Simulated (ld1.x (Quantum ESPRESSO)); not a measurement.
berkelium: PAW pseudisation with LDA (PZ), fully relativistic reference atom.

ld1.x (Quantum ESPRESSO) 7.5 was run on this input:

```
&input
   title='Bk', zed=97., rel=2, dft='PZ', iswitch=3,
   config='[Rn] 5f9 6d0 7s2 7p0', rel_dist='average',
   nld=7, rlderiv=3.80, eminld=-6.0, emaxld=5.0, deld=0.02
 /
 &inputp
   pseudotype=3, lpaw=.true., tm=.true., lloc=-1, rcloc=2.55,
   nlcc=.true., new_core_ps=.true., rcore=1.05,
   which_augfun='GAUSS', rmatch_augfun=1.70,
   file_pseudopw='Bk.UPF', file_wfcaegen='ae.wfc', file_wfcncgen='nc.wfc', file_beta='beta', file_chi='chi', file_wfcusgen='us.wfc'
 /
8
6S  1  0   2.00   0.00  1.80  1.90  0.0
7S  2  0   2.00   0.00  1.80  1.90  0.0
6P  2  1   6.00   0.00  2.90  3.50  0.0
7P  3  1   0.00   0.00  2.90  3.50  0.0
6D  3  2   0.00   0.00  2.60  2.75  0.0
6D  3  2   0.00   1.45  2.60  2.75  0.0
5F  4  3   9.00   0.00  1.50  1.85  0.0
5F  4  3   0.00   0.10  1.50  1.85  0.0
 &test
   configts(1)='5f9 6s2 6p6 6d0 7s2 7p0'
 /
```

Command:

```bash
ld1.x < Bk.in > Bk.out
```

Output (shortened: banner, matrices, multipoles, cross overlaps and the repeated all-electron block are left out):

```
Program LD1 v.7.5
 classical turning point too close to mesh           7           0          -1
 classical turning point too close to mesh           7           1           1
 classical turning point too close to mesh           7           1          -2
 classical turning point too close to mesh           5           3           3
 classical turning point too close to mesh           5           3          -4
 classical turning point too close to mesh           6           2           2
 classical turning point too close to mesh           6           2          -3
 classical turning point too close to mesh           7           1           1
 classical turning point too close to mesh           7           1          -2
 state nlj           6           2   2.5000000000000000       not converged
 state nlj           6           2   2.5000000000000000       not converged
     --------------------------- All-electron run ----------------------------

     Bk
     dirac relativistic calculation

     atomic number is 97.00
     dft =PZ   lsd =0 sic =0 latt =0  beta=0.20 tr2=1.0E-14
     Exchange-correlation= PZ
                           (   1   1   0   0   0   0   0)
     mesh =1295 r(mesh) =  99.51307 a.u. xmin = -7.00 dx = 0.01250
     1 Ry =  13.60569312 eV, c = 137.03599908

     n l j   nl                  e(Ry)          e(Ha)          e(eV)
     Spin orbit split results
     1 0 0.5 1S 1( 2.00)     -9695.5048     -4847.7524   -131914.0635
     2 0 0.5 2S 1( 2.00)     -1848.0022      -924.0011    -25143.3512
     2 1 0.5 2P 1( 2.00)     -1784.6004      -892.3002    -24280.7260
     2 1 1.5 2P 1( 4.00)     -1417.3018      -708.6509    -19283.3740
     3 0 0.5 3S 1( 2.00)      -474.1868      -237.0934     -6451.6400
     3 1 0.5 3P 1( 2.00)      -445.4444      -222.7222     -6060.5804
     3 1 1.5 3P 1( 4.00)      -359.6337      -179.8168     -4893.0653
     4 0 0.5 4S 1( 2.00)      -124.3643       -62.1821     -1692.0623
     4 1 0.5 4P 1( 2.00)      -111.2427       -55.6214     -1513.5343
     4 1 1.5 4P 1( 4.00)       -88.2567       -44.1284     -1200.7937
     3 2 1.5 3D 1( 4.00)      -315.2162      -157.6081     -4288.7354
     3 2 2.5 3D 1( 6.00)      -298.3675      -149.1838     -4059.4971
     5 0 0.5 5S 1( 2.00)       -28.2190       -14.1095      -383.9385
     5 1 0.5 5P 1( 2.00)       -22.9179       -11.4590      -311.8140
     5 1 1.5 5P 1( 4.00)       -17.0974        -8.5487      -232.6218
     4 2 1.5 4D 1( 4.00)       -67.7136       -33.8568      -921.2905
     4 2 2.5 4D 1( 6.00)       -63.5735       -31.7868      -864.9621
     6 0 0.5 6S 1( 2.00)        -3.9994        -1.9997       -54.4151
     5 2 1.5 5D 1( 4.00)        -9.3990        -4.6995      -127.8800
     5 2 2.5 5D 1( 6.00)        -8.5347        -4.2674      -116.1210
     4 3 2.5 4F 1( 6.00)       -36.4863       -18.2431      -496.4208
     4 3 3.5 4F 1( 8.00)       -35.3596       -17.6798      -481.0915
     6 1 0.5 6P 1( 2.00)        -2.4511        -1.2256       -33.3494
     6 1 1.5 6P 1( 4.00)        -1.5550        -0.7775       -21.1573
     5 3 2.5 5F 1( 3.86)        -0.3273        -0.1636        -4.4525
     5 3 3.5 5F 1( 5.14)        -0.2202        -0.1101        -2.9962
     6 2 1.5 6D 1( 0.00)        -0.1014        -0.0507        -1.3799
     6 2 2.5 6D 1( 0.00)        -0.0704        -0.0352        -0.9582
     7 0 0.5 7S 1( 2.00)        -0.3056        -0.1528        -4.1582
     7 1 0.5 7P 1( 0.00)        -0.1049        -0.0524        -1.4267
     7 1 1.5 7P 1( 0.00)        -0.0608        -0.0304        -0.8279
     Averaged results
     1 0     1S 1( 2.00)     -9695.5048     -4847.7524   -131914.0635
     2 0     2S 1( 2.00)     -1848.0022      -924.0011    -25143.3512
     2 1     2P 1( 6.00)     -1539.7347      -769.8674    -20949.1580
     3 0     3S 1( 2.00)      -474.1868      -237.0934     -6451.6400
     3 1     3P 1( 6.00)      -388.2373      -194.1186     -5282.2370
     4 0     4S 1( 2.00)      -124.3643       -62.1821     -1692.0623
     4 1     4P 1( 6.00)       -95.9187       -47.9594     -1305.0406
     3 2     3D 1(10.00)      -305.1070      -152.5535     -4151.1924
     5 0     5S 1( 2.00)       -28.2190       -14.1095      -383.9385
     5 1     5P 1( 6.00)       -19.0376        -9.5188      -259.0192
     4 2     4D 1(10.00)       -65.2296       -32.6148      -887.4935
     6 0     6S 1( 2.00)        -3.9994        -1.9997       -54.4151
     5 2     5D 1(10.00)        -8.8804        -4.4402      -120.8246
     4 3     4F 1(14.00)       -35.8424       -17.9212      -487.6612
     6 1     6P 1( 6.00)        -1.8537        -0.9269       -25.2213
     5 3     5F 1( 9.00)        -0.2661        -0.1330        -3.6204
     6 2     6D 1( 0.00)        -0.0828        -0.0414        -1.1269
     7 0     7S 1( 2.00)        -0.3056        -0.1528        -4.1582
     7 1     7P 1( 0.00)        -0.0755        -0.0378        -1.0275

     final scf error:  8.9E-15 reached in  37 iterations

     Etot =  -64426.570345 Ry,  -32213.285172 Ha, -876568.145077 eV

     Ekin =   81678.131089 Ry,   40839.065545 Ha, 1111287.586463 eV
     Encl = -168927.554404 Ry,  -84463.777202 Ha,-2298376.465237 eV
     Eh   =   23849.372346 Ry,   11924.686173 Ha,  324487.241316 eV
     Exc  =   -1026.519376 Ry,    -513.259688 Ha,  -13966.507619 eV

     normalization and overlap integrals

     s(1S/1S) =  1.000000  <r> =   0.0126  <r2> =    0.0002  r(max) =   0.0074
     s(2S/2S) =  1.000000  <r> =   0.0520  <r2> =    0.0033  r(max) =   0.0445
     s(2P/2P) =  1.000000  <r> =   0.0418  <r2> =    0.0022  r(max) =   0.0322
     s(2P/2P) =  1.000000  <r> =   0.0527  <r2> =    0.0034  r(max) =   0.0408
     s(3S/3S) =  1.000000  <r> =   0.1357  <r2> =    0.0212  r(max) =   0.1272
     s(3P/3P) =  1.000000  <r> =   0.1271  <r2> =    0.0190  r(max) =   0.1165
     s(3P/3P) =  1.000000  <r> =   0.1467  <r2> =    0.0250  r(max) =   0.1354
     s(4S/4S) =  1.000000  <r> =   0.2935  <r2> =    0.0974  r(max) =   0.2795
     s(4P/4P) =  1.000000  <r> =   0.2910  <r2> =    0.0966  r(max) =   0.2760
     s(4P/4P) =  1.000000  <r> =   0.3291  <r2> =    0.1230  r(max) =   0.3128
     s(3D/3D) =  1.000000  <r> =   0.1261  <r2> =    0.0187  r(max) =   0.1041
     s(3D/3D) =  1.000000  <r> =   0.1318  <r2> =    0.0203  r(max) =   0.1095
     s(5S/5S) =  1.000000  <r> =   0.6010  <r2> =    0.4041  r(max) =   0.5771
     s(5P/5P) =  1.000000  <r> =   0.6213  <r2> =    0.4338  r(max) =   0.5917
     s(5P/5P) =  1.000000  <r> =   0.7022  <r2> =    0.5537  r(max) =   0.6622
     s(4D/4D) =  1.000000  <r> =   0.3236  <r2> =    0.1206  r(max) =   0.3013
     s(4D/4D) =  1.000000  <r> =   0.3346  <r2> =    0.1288  r(max) =   0.3089
     s(6S/6S) =  1.000000  <r> =   1.3302  <r2> =    1.9801  r(max) =   1.2066
     s(5D/5D) =  1.000000  <r> =   0.7740  <r2> =    0.6808  r(max) =   0.7049
     s(5D/5D) =  1.000000  <r> =   0.8021  <r2> =    0.7313  r(max) =   0.7318
     s(4F/4F) =  1.000000  <r> =   0.3190  <r2> =    0.1186  r(max) =   0.2593
     s(4F/4F) =  1.000000  <r> =   0.3244  <r2> =    0.1225  r(max) =   0.2626
     s(6P/6P) =  1.000000  <r> =   1.4905  <r2> =    2.5062  r(max) =   1.3169
     s(6P/6P) =  1.000000  <r> =   1.7713  <r2> =    3.5546  r(max) =   1.5300
     s(5F/5F) =  1.000000  <r> =   1.2279  <r2> =    1.9114  r(max) =   0.8939
     s(5F/5F) =  1.000000  <r> =   1.2862  <r2> =    2.1377  r(max) =   0.9051
     s(6D/6D) =  1.000000  <r> =   3.4820  <r2> =   15.1959  r(max) =   2.3113
     s(6D/6D) =  1.000000  <r> =   3.8975  <r2> =   19.2018  r(max) =   2.5226
     s(7S/7S) =  1.000000  <r> =   3.9297  <r2> =   17.5600  r(max) =   3.2798
     s(7P/7P) =  1.000000  <r> =   5.3641  <r2> =   33.2279  r(max) =   4.3723
     s(7P/7P) =  1.000000  <r> =   6.4893  <r2> =   48.7278  r(max) =   5.2740

     ------------------------ End of All-electron run ------------------------

     --------------------- Generating PAW atomic setup --------------------

      Generating local potential from pseudized AE potential:
      Matching radius rcloc =   2.5500

      Local pseudo, rcloc= 2.523 Estimated cut-off energy=     3.94 Ry

      Computing core charge for nlcc:

       r > 1.05 : true rho core
      Core charge pseudized with two Bessel functions
      Integrated core pseudo-charge :  26.73

     Fully relativistic calculation: |psi|^2

     Wfc 6S LC norm =  0.99963946 SC norm =  0.00036054 missing  0.00000000
     Speed at rcutus      0.621 a.u.,  v/c =  0.004529,  (v/c)^2 = -0.00002052

     Wfc 7S LC norm =  0.99996374 SC norm =  0.00003494 missing  0.00000132
     Speed at rcutus      0.334 a.u.,  v/c =  0.002436,  (v/c)^2 =  0.00000593

     Wfc 6P LC norm =  0.99971505 SC norm =  0.00028494 missing  0.00000000
     Speed at rcutus      0.114 a.u.,  v/c =  0.000831,  (v/c)^2 = -0.00000069

     Wfc 6P LC norm =  0.99979990 SC norm =  0.00020004 missing  0.00000006
     Speed at rcutus      0.172 a.u.,  v/c =  0.001258,  (v/c)^2 = -0.00000158

     Wfc 7P LC norm =  0.99998223 SC norm =  0.00001763 missing  0.00000013
     Speed at rcutus      0.311 a.u.,  v/c =  0.002266,  (v/c)^2 =  0.00000514

     Wfc 7P LC norm =  0.99998777 SC norm =  0.00001047 missing  0.00000177
     Speed at rcutus      0.230 a.u.,  v/c =  0.001679,  (v/c)^2 =  0.00000282

     Wfc 6D LC norm =  0.99994749 SC norm =  0.00005247 missing  0.00000004
     Speed at rcutus      0.540 a.u.,  v/c =  0.003941,  (v/c)^2 =  0.00001553

     Wfc 6D LC norm =  0.99995847 SC norm =  0.00003899 missing  0.00000254
     Speed at rcutus      0.521 a.u.,  v/c =  0.003804,  (v/c)^2 =  0.00001447

     Wfc 5F LC norm =  0.99957193 SC norm =  0.00042807 missing  0.00000000
     Speed at rcutus      0.757 a.u.,  v/c =  0.005527,  (v/c)^2 =  0.00003054

     Wfc 5F LC norm =  0.99959822 SC norm =  0.00040165 missing  0.00000012
     Speed at rcutus      0.804 a.u.,  v/c =  0.005865,  (v/c)^2 =  0.00003440
      Wfc-us  6S rcutus= 1.916  Estimated cut-off energy=    14.72 Ry
      Wfc-us  7S rcutus= 1.916  Estimated cut-off energy=    28.33 Ry
      Wfc-us  6P rcutus= 3.491  Estimated cut-off energy=     7.55 Ry
      Wfc-us  6P rcutus= 3.491  Estimated cut-off energy=     7.28 Ry
      Wfc-us  7P rcutus= 3.491  Estimated cut-off energy=     5.86 Ry
      Wfc-us  7P rcutus= 3.491  Estimated cut-off energy=    13.64 Ry
      Wfc-us  6D rcutus= 2.719  Estimated cut-off energy=    15.19 Ry
      Wfc-us  6D rcutus= 2.719  Estimated cut-off energy=    15.07 Ry
      Wfc-us  6D rcutus= 2.719  Estimated cut-off energy=    23.87 Ry
      Wfc-us  6D rcutus= 2.719  Estimated cut-off energy=    22.30 Ry
      Wfc-us  5F rcutus= 1.869  Estimated cut-off energy=    45.86 Ry
      Wfc-us  5F rcutus= 1.869  Estimated cut-off energy=    45.71 Ry
      Wfc-us  5F rcutus= 1.869  Estimated cut-off energy=    52.70 Ry
      Wfc-us  5F rcutus= 1.869  Estimated cut-off energy=    49.56 Ry

     Required augmentation: GAUSS   radius:    1.700000
     Message from routine us2paw:
     GAUSS augmentation functions are ususally harder than BESSEL; use BESSEL instead unless you have discontinuity in local potential

     Estimated PAW energy =-1212.979832 Ryd

     ------------------- End of pseudopotential generation -------------------

 classical turning point too close to mesh           7           0          -1
 classical turning point too close to mesh           7           1           1
 classical turning point too close to mesh           7           1          -2
 classical turning point too close to mesh           5           3           3
 classical turning point too close to mesh           5           3          -4
 classical turning point too close to mesh           6           2           2
 classical turning point too close to mesh           6           2          -3
 classical turning point too close to mesh           7           1           1
 classical turning point too close to mesh           7           1          -2
 state nlj           6           2   2.5000000000000000       not converged
 state nlj           6           2   2.5000000000000000       not converged
     Computing logarithmic derivative in   3.78694

       Warning: n=3, l=1 expected 1 nodes, found 0
       Setting wfc to zero for this iteration
       (This warning will only be printed once per wavefunction)

       Zero norm: self consistency problem; state:  9 (l=  1, j=0.5)
     Computing logarithmic derivative in   3.78694
     Computing the partial wave expansion
     R is outside the sphere for l=    0 j= 0.50
     R is outside the sphere for l=    0 j= 0.50
     R is outside the sphere for l=    1 j= 0.50
     R is outside the sphere for l=    1 j= 0.50
     R is outside the sphere for l=    1 j= 1.50
     R is outside the sphere for l=    1 j= 1.50
     R is outside the sphere for l=    2 j= 1.50
     R is outside the sphere for l=    2 j= 1.50
     R is outside the sphere for l=    2 j= 2.50
     R is outside the sphere for l=    2 j= 2.50
     R is outside the sphere for l=    3 j= 2.50
     R is outside the sphere for l=    3 j= 2.50
     R is outside the sphere for l=    3 j= 3.50
     R is outside the sphere for l=    3 j= 3.50

     ---------------------- Testing the pseudopotential ----------------------

     Bk
     dirac relativistic calculation

     atomic number is 97.00   valence charge is 19.00
     dft = SLA  PZ   NOGX NOGC   lsd =0 sic =0 latt =0  beta=0.20 tr2=1.0E-14
     mesh =1295 r(mesh) =  99.51307 xmin = -7.00 dx = 0.01250

     n l  j  nl             e AE (Ry)       e PS (Ry)    De AE-PS (Ry)
     4 3 2.5 5F   1( 3.86)       -0.32726       -0.32726        0.00000
     4 3 3.5 5F   1( 5.14)       -0.22022       -0.22022        0.00000
     1 0 0.5 6S   1( 2.00)       -3.99944       -3.99944        0.00000
     2 1 0.5 6P   1( 2.00)       -2.45114       -2.45114        0.00000
     2 1 1.5 6P   1( 4.00)       -1.55503       -1.55503        0.00000
     3 2 1.5 6D   1( 0.00)       -0.10142       -0.10142       -0.00000
     3 2 2.5 6D   1( 0.00)       -0.07043       -0.07043        0.00000
     2 0 0.5 7S   1( 2.00)       -0.30562       -0.30562        0.00000
     3 1 0.5 7P   1( 0.00)       -0.10486       -0.10486        0.00000
     3 1 1.5 7P   1( 0.00)       -0.06085       -0.06085        0.00000

     eps = 1.4E-15  iter =  8

     Etot =  -64426.570345 Ry,  -32213.285172 Ha, -876568.145077 eV
     Etotps = -1212.979832 Ry,    -606.489916 Ha,  -16503.431359 eV

     Ekin =     466.538010 Ry,     233.269005 Ha,    6347.572991 eV
     Encl =    -859.254676 Ry,    -429.627338 Ha,  -11690.755437 eV
     Ehrt =     206.256195 Ry,     103.128097 Ha,    2806.258491 eV
     Ecxc =   -1026.519361 Ry,    -513.259680 Ha,  -13966.507404 eV
     (Ecc =     -81.854985 Ry,     -40.927492 Ha,   -1113.693801 eV)

     ---------------------- End of pseudopotential test ----------------------
```

Generation and configuration tests took about 11 s on one core of a shared server CPU.

Transferability test of the new file with ld1.x, input:

```
&input
   title='Bk', zed=97., rel=2, dft='PZ', iswitch=2,
   config='[Rn] 5f9 6d0 7s2 7p0', rel_dist='average'
 /
 &test
   file_pseudo='Bk.UPF', nconf=8,
   configts(1)='5f9 6s2 6p6 6d0 7s2 7p0',
   configts(2)='5f9 6s2 6p6 6d0 7s1 7p0',
   configts(3)='5f9 6s2 6p6 6d0 7s0 7p0',
   configts(4)='5f8 6s2 6p6 6d0 7s0 7p0',
   configts(5)='5f8 6s2 6p6 6d1 7s2 7p0',
   configts(6)='5f10 6s2 6p6 6d0 7s0 7p0',
   configts(7)='5f7 6s2 6p6 6d0 7s0 7p0',
   configts(8)='5f9 6s2 6p5 6d0 7s2 7p0'
 /
```

```bash
ld1.x < Bk.test.in > Bk.test.out
```

Pseudopotential blocks of its output, shortened (energy terms left out; the distinct warnings before each block abridged to one line each):

```
     Warning: n=3, l=1 expected 1 nodes, found 0
     ---------------------- Testing the pseudopotential ----------------------

     n l  j  nl             e AE (Ry)       e PS (Ry)    De AE-PS (Ry)
     4 3 2.5 5F   1( 3.86)       -0.32726       -0.32726        0.00000
     4 3 3.5 5F   1( 5.14)       -0.22022       -0.22022        0.00000
     1 0 0.5 6S   1( 2.00)       -3.99944       -3.99944        0.00000
     2 1 0.5 6P   1( 2.00)       -2.45114       -2.45114        0.00000
     2 1 1.5 6P   1( 4.00)       -1.55503       -1.55503        0.00000
     3 2 1.5 6D   1( 0.00)       -0.10142       -0.10142       -0.00000
     3 2 2.5 6D   1( 0.00)       -0.07043       -0.07043        0.00000
     2 0 0.5 7S   1( 2.00)       -0.30562       -0.30562        0.00000
     3 1 0.5 7P   1( 0.00)       -0.10486       -0.10486        0.00000
     3 1 1.5 7P   1( 0.00)       -0.06085       -0.06085        0.00000

     eps = 1.5E-15  iter =  8

     Etot =  -64426.570345 Ry,  -32213.285172 Ha, -876568.145078 eV
     Etotps = -1212.979832 Ry,    -606.489916 Ha,  -16503.431359 eV

     ---------------------- End of pseudopotential test ----------------------

          ---------------------- Testing the pseudopotential ----------------------

     n l  j  nl             e AE (Ry)       e PS (Ry)    De AE-PS (Ry)
     4 3 2.5 5F   1( 3.86)       -0.80977       -0.81177        0.00200
     4 3 3.5 5F   1( 5.14)       -0.70225       -0.70420        0.00196
     1 0 0.5 6S   1( 2.00)       -4.48566       -4.48764        0.00198
     2 1 0.5 6P   1( 2.00)       -2.93757       -2.93948        0.00191
     2 1 1.5 6P   1( 4.00)       -2.03946       -2.04109        0.00163
     3 2 1.5 6D   1( 0.00)       -0.53153       -0.53207        0.00054
     3 2 2.5 6D   1( 0.00)       -0.48791       -0.48835        0.00044
     2 0 0.5 7S   1( 1.00)       -0.70327       -0.70349        0.00022
     3 1 0.5 7P   1( 0.00)       -0.44784       -0.44784        0.00000
     3 1 1.5 7P   1( 0.00)       -0.36702       -0.36911        0.00209

     eps = 1.3E-15  iter = 14

     Etot =  -64426.069987 Ry,  -32213.034994 Ha, -876561.337368 eV
     Etotps = -1212.479397 Ry,    -606.239699 Ha,  -16496.622600 eV
     dEtot_ae =       0.500357 Ry
     dEtot_ps =       0.500435 Ry,   Delta E=      -0.000077 Ry

     ---------------------- End of pseudopotential test ----------------------

          Warning: n=2, l=1 expected 0 nodes, found 1
     ---------------------- Testing the pseudopotential ----------------------

     n l  j  nl             e AE (Ry)       e PS (Ry)    De AE-PS (Ry)
     4 3 2.5 5F   1( 3.86)       -1.36112       -1.37144        0.01032  !
     4 3 3.5 5F   1( 5.14)       -1.25283       -1.26289        0.01006  !
     1 0 0.5 6S   1( 2.00)       -5.04238       -5.05167        0.00929  !
     2 1 0.5 6P   1( 2.00)       -3.49353       -3.50208        0.00855  !
     2 1 1.5 6P   1( 4.00)       -2.59024       -2.59726        0.00702  !
     3 2 1.5 6D   1( 0.00)       -1.01782       -1.02105        0.00323
     3 2 2.5 6D   1( 0.00)       -0.96224       -0.96502        0.00278
     2 0 0.5 7S   1( 0.00)       -1.12667       -1.12848        0.00181
     3 1 0.5 7P   1( 0.00)       -0.81313       -0.81313        0.00000
     3 1 1.5 7P   1( 0.00)       -0.69183       -0.70724        0.01541  !

     eps = 9.8E-16  iter = 24

     Etot =  -64425.154148 Ry,  -32212.577074 Ha, -876548.876735 eV
     Etotps = -1211.562813 Ry,    -605.781407 Ha,  -16484.151839 eV
     dEtot_ae =       1.416197 Ry
     dEtot_ps =       1.417019 Ry,   Delta E=      -0.000822 Ry

     ---------------------- End of pseudopotential test ----------------------

          BEWARE! Errors in PS-KS equations
     Warning: n=1, l=0 expected 0 nodes, found 1
     Warning: n=2, l=0 expected 1 nodes, found 4
     Warning: n=3, l=2 expected 0 nodes, found 2
     ---------------------- Testing the pseudopotential ----------------------

     n l  j  nl             e AE (Ry)       e PS (Ry)    De AE-PS (Ry)
     4 3 2.5 5F   1( 3.43)       -2.40124       -2.82112        0.41988  !
     4 3 3.5 5F   1( 4.57)       -2.28489       -2.70066        0.41578  !
     1 0 0.5 6S   1( 2.00)       -6.05284       -1.84752       -4.20533  !
     2 1 0.5 6P   1( 2.00)       -4.46830       -1.57496       -2.89334  !
     2 1 1.5 6P   1( 4.00)       -3.50443       -3.93361        0.42919  !
     3 2 1.5 6D   1( 0.00)       -1.77071       -1.77071        0.00000
     3 2 2.5 6D   1( 0.00)       -1.69366       -1.69366        0.00000
     2 0 0.5 7S   1( 0.00)       -1.74159       -1.74159        0.00000
     3 1 0.5 7P   1( 0.00)       -1.35572       -1.35572        0.00000
     3 1 1.5 7P   1( 0.00)       -1.18079       -1.18079        0.00000

     eps = 1.5E-16  iter = 22

     Etot =  -64423.348211 Ry,  -32211.674105 Ha, -876524.305708 eV
     Etotps = -1033.315602 Ry,    -516.657801 Ha,  -14058.974978 eV
     dEtot_ae =       3.222134 Ry
     dEtot_ps =     179.664230 Ry,   Delta E=    -176.442096 Ry

     ---------------------- End of pseudopotential test ----------------------

          ---------------------- Testing the pseudopotential ----------------------

     n l  j  nl             e AE (Ry)       e PS (Ry)    De AE-PS (Ry)
     4 3 2.5 5F   1( 3.43)       -0.61594       -0.67605        0.06011  !
     4 3 3.5 5F   1( 4.57)       -0.50166       -0.55928        0.05762  !
     1 0 0.5 6S   1( 2.00)       -4.25853       -4.30430        0.04577  !
     2 1 0.5 6P   1( 2.00)       -2.68272       -2.72319        0.04047  !
     2 1 1.5 6P   1( 4.00)       -1.74364       -1.76974        0.02610  !
     3 2 1.5 6D   1( 0.40)       -0.18203       -0.18840        0.00636  !
     3 2 2.5 6D   1( 0.60)       -0.13823       -0.14171        0.00348
     2 0 0.5 7S   1( 2.00)       -0.35263       -0.35356        0.00093
     3 1 0.5 7P   1( 0.00)       -0.12848       -0.12848        0.00000
     3 1 1.5 7P   1( 0.00)       -0.07538       -0.07408       -0.00130

     eps = 5.0E-15  iter = 33

     Etot =  -64426.282429 Ry,  -32213.141215 Ha, -876564.227786 eV
     Etotps = -1212.665512 Ry,    -606.332756 Ha,  -16499.154822 eV
     dEtot_ae =       0.287916 Ry
     dEtot_ps =       0.314320 Ry,   Delta E=      -0.026404 Ry

     ---------------------- End of pseudopotential test ----------------------
```

The test run then stopped with an error in new_paw_hamiltonian: “negative rho”.
